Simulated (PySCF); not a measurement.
A calculated (B97-3, PySCF 2.14, x2c-TZVPPall, scalar relativity by spin-free X2C-1e) atom or ion has these occupied shells.

```
shell  electrons  orbital energy (eV)  rms radius, mean of both spins (bohr)
 1s α          1             -95694.3                                 0.0172
 1s β          1             -95694.2                                 0.0172
 2s α          1             -17393.2                                 0.0695
 2s β          1             -17393.2                                 0.0695
 2p α          3             -14882.2                                 0.0644
 2p β          3             -14882.1                                 0.0644
 3s α          1              -4266.7                                  0.177
 3s β          1              -4266.6                                  0.177
 3p α          3              -3547.8                                  0.181
 3p β          3              -3547.7                                  0.181
 3d α          5              -2807.6                                  0.165
 3d β          5              -2807.5                                  0.165
 4s α          1              -1017.2                                  0.386
 4s β          1              -1017.1                                  0.386
 4p α          3              -779.26                                  0.412
 4p β          3              -779.19                                  0.412
 4d α          5              -502.47                                  0.436
 4d β          5              -502.42                                  0.436
 4f α          7              -204.09                                  0.455
 4f β          7              -204.04                                  0.455
 5s α          1              -195.05                                  0.837
 5s β          1              -194.81                                  0.837
 5p α          3              -125.29                                  0.948
 5p β          3              -125.13                                  0.948
 5d α          5              -44.258                                   1.20
 5d β          5              -43.912                                   1.20
 6s α          1              -22.759                                   2.07
 6p α          3               -8.837                                   2.75
 6p β          3               -7.794                                   2.75
```

Problem. Name the element and its charge.

Solution. At (astatine, neutral), in [Xe] 4f14 5d10 6s1 6p6, 2S determinant (an excited configuration).
